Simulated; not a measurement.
Reactions of `BC(C)CO`.

Computed with an electronic-structure code on PBE0-D4/def2-TZVP structures; ΔE is electronic, products minus reactants. CBS: MP2 limit from def2 TZ/QZ plus the TZ coupled-cluster correction, frozen cores. This one scheme is used for every species, atoms too. Functionals use def2-TZVPP. B3LYP here is the variant with VWN-RPA as its local correlation; programs differ in this. Open shells (•) are unrestricted, without spin–orbit coupling. Spin–orbit coupling would lower the free atoms: a little for B, C, O. Each species was taken in one conformer, which may not be the lowest. Close contacts that the SMILES don't draw, and that count in the energies: O···B 1.76 Å in `BC(C)CO`.

```csv
reaction,ωB97X-V (kJ/mol),CCSD/CBS(def2) (kJ/mol),HF/CBS(def2) (kJ/mol),B3LYP-D4 (kJ/mol)
`BC(C)CO` → `[CH2]` (triplet) + `BCCO`,449,421,256,423
`BC(C)CO` + `[NH2][AlH][OH]` → `B[O][AlH][NH2]` + `CCCO`,-140,-147,-191,-153
`BC(C)CO` + `NBCN` → `CNBCN` + `BCCO`,33,28,-3,24
`BC(C)CO` → `[BH3-][O+]=C(C)C`,-26,-20,-42,-45
`BC(C)CO` → `BCC(C)O`,-14,-21,-47,-19
`BC(C)CO` → B• + 3 C• + 9 H• + O•,5343,5260,3981,5336
`BC(C)CO` + `NC(=O)S` → `BNC(=O)S` + `CCCO`,-121,-129,-158,-132
`BC(C)CO` + `NCCN` → `BNCCN` + `CCCO`,-158,-165,-189,-171
`BC(C)CO` + `CCBO` → `BCBO` + `CC(C)CO`,-28,-36,-54,-34
`BC(C)CO` + `O[SiH2]S[SiH3]` → `BO[SiH2]S[SiH3]` + `CCCO`,-130,-139,-175,-143
```

Q: Give the CCSD(T)/CBS values in the same order. (Estimate.)

A: the program gave: 437, -140, 33, -22, -16, 5327, -126, -161, -32, -133 kJ/mol.

Largest T1 diagnostic: 0.016, for `BNC(=O)S`.

Wall times of runs on species here (3 to 15 atoms): PBE0-D4/def2-TZVPP single point (19 runs), 0.5 to 12 s each; wB97X-V/def2-TZVPP single point (19 runs), 0.96 to 25 s each; PBE0-D4/def2-TZVP relaxation (19 runs), 2.4 s to 2.4 min each; PBE0-D4/def2-TZVP vibrational analysis (12 runs), 1.9 s to 8.9 min each. They ran on 2 to 4 threads of various AMD EPYC, Arm Neoverse and Intel Xeon processors (where recorded). Some hosts were shared, so the times are rough. The program was a development build.
